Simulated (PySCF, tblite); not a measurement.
Isomers of C6H8N2Si. Computed with GFN2-xTB (tblite): harmonic, unscaled wavenumbers at the GFN2-xTB geometry, gas phase. Errors from tens to a few hundred cm⁻¹ against measured bands are possible. Modes of hydrogen on silicon can be 10 to 20 % off. One conformer each.

Electronic energies: PBE0/pcSseg-1 single points on the GFN2-xTB geometries (PySCF, gas phase).

| SMILES | electronic energy, lowest = 0 (kJ/mol) |
| --- | --- |
| C=CC[Si@@H]1CC(C#N)=N1 | 74.5 |
| [H]/N=C(\CC#N)CC#C[SiH3] | 167.8 |
| [H]/N=C\[SiH2]c1ccncc1 | 0.0 |

Q: How do GFN2-xTB zero-point energies change the relative energies?

A: 
```csv
SMILES,ZPE (kJ/mol),of it from modes above 1550 cm⁻¹,electronic (kJ/mol),"with ZPE, lowest = 0 (kJ/mol)",lowest mode (cm⁻¹),rings
[H]/N=C\[SiH2]c1ccncc1,321.3,157.0,0.0,0.0,18,1
C=CC[Si@@H]1CC(C#N)=N1,322.8,175.0,74.5,76.0,30,1
[H]/N=C(\CC#N)CC#C[SiH3],308.0,170.0,167.8,154.5,21,0
```

The zero-point energies span 14.8 kJ/mol, from `[H]/N=C(\CC#N)CC#C[SiH3]` to `C=CC[Si@@H]1CC(C#N)=N1`. The order is unchanged.

Q: And how do the electronic energies of GFN2-xTB itself compare?

A: `[H]/N=C\[SiH2]c1ccncc1` 0.0; `C=CC[Si@@H]1CC(C#N)=N1` 128.0; `[H]/N=C(\CC#N)CC#C[SiH3]` 130.8 kJ/mol, lowest = 0. Against the energies above, taken from the same isomer `[H]/N=C\[SiH2]c1ccncc1`, the largest difference is 53.5 kJ/mol.

Wall times with 17 atoms in the input: PBE0/pcSseg-1 NMR shielding in PySCF (3 runs), 31 to 35 s each. They ran on one thread of various Arm Neoverse and Intel Xeon processors. The times give a sense of scale. The hosts were shared, so the times are rough.
